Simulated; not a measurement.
Ideal-gas functions of CH$_{3}$Cl$_{3}$Sn, SMILES `[CH3][Sn]([Cl])([Cl])[Cl]` at 298.15 K and 1 bar, from a frequency run at PBE0-D4/def2-TZVP.

Molar mass 240.1 g/mol, point group C3v (symmetry number 3), electronic degeneracy 1, moments of inertia 382.325, 382.334, 490.426 u Å². Harmonic wavenumbers (cm⁻¹, unscaled): 68, 101, 101, 127, 127, 129, 369, 386, 386, 551, 792, 792, 1226, 1443, 1443, 3079, 3189, 3189.

Use S(trans) = R[1.5 ln M + 2.5 ln T − 1.1517]; rotational temperatures θ = 24.2544 K / I; S(rot) = R[ln(√π/σ · √(T³/θAθBθC)) + 1.5]; for each mode x = 1.438777 ν̃/T, S = R[x/(eˣ − 1) − ln(1 − e⁻ˣ)] and H = RT x/(eˣ − 1); 1 cm⁻¹ = 0.0119627 kJ/mol; R = 8.31446 J/(mol·K).

Q: By hand: the entropy, in J/(mol·K).

A: Translation 177.2. Rotation: θ = 0.0634, 0.0634, 0.0495 K, giving 114.6. Vibration, mode by mode: 17.62, 14.37, 14.37, 12.51, 12.51, 12.39, 4.54, 4.25, 4.25, 2.27, 0.90, 0.90, 0.16, 0.06, 0.06, 0.00, 0.00, 0.00, in all 101.1. Electronic 0.0. Sum 392.9 J/(mol·K).

Q: By hand: H − E and G − E in kJ/mol, counted from the electronic energy.

A: Zero-point energy ½ × 17498 × 0.0119627 = 104.7; thermal vibration 14.9; translation, rotation and pV give 4 RT = 9.9. H − E = 129.5 kJ/mol, and G − E = 129.5 − 298.15 × 392.9/1000 = 12.4 kJ/mol.

Vibration gives 26 % of the entropy, 83.8 J/(mol·K) of it from the modes under 150 cm⁻¹: soft modes count most, and the harmonic formula is weakest for them.

Wall times of runs on this molecule (8 atoms): PBE0-D4/def2-TZVP relaxation, 21 s; PBE0-D4/def2-TZVP vibrational analysis, 2.9 min. They ran on 4 threads of Intel Xeon Platinum 8488C. The hosts were shared, and the program was a development build.
